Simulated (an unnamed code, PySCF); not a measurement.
Al2(mu-NH2)2(H)4 (Al2H8N2), SMILES [NH2][AlH2].[AlH2][NH2] (of the two monomers; the molecule is their bridged dimer), neutral, multiplicity 1. Atoms are numbered in the order given.

```xyz
12

Al     0.0000     1.4302     0.0497
Al     0.0000    -1.4302     0.0497
N     -1.3637     0.0000     0.0498
H     -1.9782     0.0000    -0.7675
H     -1.9781     0.0000     0.8671
H      0.0000     2.1829     1.4498
H      0.0000     2.1827    -1.3505
N      1.3637     0.0000     0.0498
H      1.9782     0.0000    -0.7675
H      1.9781     0.0000     0.8671
H      0.0000    -2.1829     1.4498
H      0.0000    -2.1827    -1.3505
```
Charge 0, spin multiplicity 1.

Coordinates come from a B3LYP-D3(BJ)/def2-SVP optimisation. The isomer is the one that the SMILES or the coordinates give; other isomers of the formula were not compared.

Two levels are set side by side: PBE-D3(BJ)/def2-SVP (unnamed code) and B3LYP-D3(BJ)/def2-SVP (unnamed code). Each level has its own optimised geometry; the coordinates shown are those of the second. Frequencies come from the Hessian of PySCF at each geometry. Differences are taken from unrounded values.

```
quantity                            B3LYP-D3(BJ)  PBE-D3(BJ)  PBE-D3(BJ) minus B3LYP-D3(BJ)
----------------------------------  ------------  ----------  -----------------------------
mean bond length (Å)                       1.632       1.642                          0.010
bond Al1–Al2 (Å)                           2.860       2.869                          0.009
bond Al1–N3 (Å)                            1.976       1.985                          0.009
bond Al1–N8 (Å)                            1.976       1.985                          0.009
bond Al2–N3 (Å)                            1.976       1.985                          0.009
bond Al2–N8 (Å)                            1.976       1.985                          0.009
bond Al1–H6 (Å)                            1.590       1.604                          0.015
bond Al1–H7 (Å)                            1.590       1.604                          0.015
bond Al2–H11 (Å)                           1.590       1.604                          0.015
bond Al2–H12 (Å)                           1.590       1.604                          0.015
bond N3–H4 (Å)                             1.023       1.030                          0.007
bond N3–H5 (Å)                             1.023       1.030                          0.007
bond N8–H9 (Å)                             1.023       1.030                          0.007
bond N8–H10 (Å)                            1.023       1.030                          0.007
highest harmonic wavenumber (cm⁻¹)          3565        3499                            -65
mean harmonic wavenumber (cm⁻¹)             1225        1191                            -34
zero-point energy (kcal/mol)               52.54       51.08                          -1.46
```

Exact exchange shortens and stiffens bonds; PBE has none. Differences between two approximate levels are no errors against the true value.
